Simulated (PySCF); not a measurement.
**[Pt(SH)(C2H4)]− at several levels of theory**

Computed with PySCF 2.14.0 (density fitting, no spin-orbit coupling) at the geometry relaxed with B3LYP:

```xyz
9
[Pt(SH)(C2H4)]− (singlet)
Pt    0.0000    0.0138   -0.0616
S     0.0000   -0.0304    2.2611
H     0.0000    1.3056    2.5242
C     0.7130   -0.0049   -2.0334
C    -0.7130   -0.0049   -2.0334
H     1.2640   -0.9246   -2.2772
H     1.2620    0.9120   -2.2918
H    -1.2640   -0.9246   -2.2772
H    -1.2620    0.9120   -2.2918
```

```csv
level,basis,state,HOMO (eV),gap (eV),charge on Pt1 (e),dipole about the centre of mass (D),largest force component (eV/Å)
B3LYP,"Pt def2-SVP with ECP60, S def2-SVP, H def2-SVP, C def2-SVP",singlet,-0.66,4.96,-0.50,2.56,0.01
B3LYP,"Pt def2-TZVP with ECP60, S def2-TZVP, H def2-TZVP, C def2-TZVP",singlet,-0.85,4.85,-0.22,3.00,0.31
B3LYP,"Pt x2c-SVPall, S x2c-SVPall, H x2c-SVPall, C x2c-SVPall",singlet,-0.70,5.03,-0.58,2.52,0.18
```

Charges are Mulliken's, which hang on the basis. The relaxation used the grid (50, 194), these runs (75, 302) or, all-electron (x2c bases, spin-free X2C Hamiltonian), (99, 590).

Order these levels, in the first row's basis, by the HOMO–LUMO gap they give here, smallest first.
A. TPSS
B. HF
C. TPSSh
D. PBE0

A (3.43 eV), C (4.30 eV), D (5.34 eV), B (10.54 eV).

And their other results?


| level | state | HOMO (eV) | gap (eV) | charge on Pt1 (e) | dipole about the centre of mass (D) | largest force component (eV/Å) |
| --- | --- | --- | --- | --- | --- | --- |
| PBE0 | singlet | -0.89 | 5.34 | -0.45 | 2.69 | 0.34 |
| TPSS | singlet | 0.38 | 3.43 | -0.49 | 2.56 | 0.21 |
| TPSSh | singlet | -0.19 | 4.30 | -0.45 | 2.66 | 0.21 |
| HF | singlet | -3.23 | 10.54 | -0.26 | 3.18 | 0.98 |

In the first row's basis the gap widens with exact exchange: 3.4 eV for TPSS (none); 4.3 to 5.3 eV for TPSSh, B3LYP, PBE0 (a fixed share); 10.5 eV for Hartree–Fock (rising or full at long range).

The highest filled level of some runs lies above zero, as often for anions with such functionals and bases.

Run times: 7 timed runs behind this (inputs of 9 atoms) took 1.7 to 34 s of wall time each (median 7.9 s), on 2 threads of Arm Neoverse V2. The hosts were shared with other jobs.
